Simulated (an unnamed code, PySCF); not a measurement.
[(1R,2S)-2-fluorocyclopropyl]methanol (C₄H₇FO), SMILES OC[C@H]1C[C@@H]1F. Atoms are numbered in the order given.

```xyz
13

O      2.3994     0.5926     0.2051
C      1.4222    -0.1186    -0.5054
C      0.1260    -0.2719     0.2465
C     -0.7428     0.9355     0.5144
C     -1.1856    -0.1124    -0.4412
F     -2.2032    -0.9288    -0.0707
H      2.5545     0.1354     1.0380
H      1.7842    -1.1182    -0.8202
H      1.2431     0.4540    -1.4301
H      0.1204    -1.0300     1.0390
H     -0.4174     1.9038     0.1240
H     -1.2657     0.9729     1.4730
H     -1.2065     0.1023    -1.5158
```
Charge 0, spin multiplicity 1.

Coordinates come from a PBE0-D3(BJ)/def2-SVP optimisation. One conformer was computed; it need not be the lowest.

Two levels are set side by side: PBE-D3(BJ)/def2-SVP (unnamed code) and PBE0-D3(BJ)/def2-SVP (unnamed code). Each level has its own optimised geometry; the coordinates shown are those of the second. Frequencies come from the Hessian of PySCF at each geometry. Differences are taken from unrounded values.

```
quantity                            PBE0-D3(BJ)
----------------------------------  -----------
mean bond length (Å)                      1.254
bond O1–C2 (Å)                            1.402
bond C2–C3 (Å)                            1.506
bond C3–C4 (Å)                            1.511
bond C3–C5 (Å)                            1.490
bond C4–C5 (Å)                            1.486
bond C5–F6 (Å)                            1.356
bond O1–H7 (Å)                            0.963
bond C2–H8 (Å)                            1.109
bond C2–H9 (Å)                            1.102
bond C3–H10 (Å)                           1.097
bond C4–H11 (Å)                           1.094
bond C4–H12 (Å)                           1.093
bond C5–H13 (Å)                           1.096
highest harmonic wavenumber (cm⁻¹)         3883
mean harmonic wavenumber (cm⁻¹)            1432
zero-point energy (kcal/mol)              67.53
```

### Question
What does PBE-D3(BJ) give, and how far is it from PBE0-D3(BJ)? (The exact figures need the calculation; the answer reports its results.)

### Answer

```csv
quantity,PBE-D3(BJ),PBE-D3(BJ) minus PBE0-D3(BJ)
mean bond length (Å),1.265,0.011
bond O1–C2 (Å),1.417,0.015
bond C2–C3 (Å),1.515,0.009
bond C3–C4 (Å),1.523,0.012
bond C3–C5 (Å),1.502,0.013
bond C4–C5 (Å),1.497,0.011
bond C5–F6 (Å),1.371,0.015
bond O1–H7 (Å),0.975,0.012
bond C2–H8 (Å),1.119,0.010
bond C2–H9 (Å),1.111,0.009
bond C3–H10 (Å),1.105,0.008
bond C4–H11 (Å),1.102,0.008
bond C4–H12 (Å),1.101,0.008
bond C5–H13 (Å),1.105,0.009
highest harmonic wavenumber (cm⁻¹),3702,-181
mean harmonic wavenumber (cm⁻¹),1378,-54
zero-point energy (kcal/mol),64.99,-2.54
```

GGA bonds tend to be longer and softer than those of functionals with exact exchange. Differences between two approximate levels are no errors against the true value.
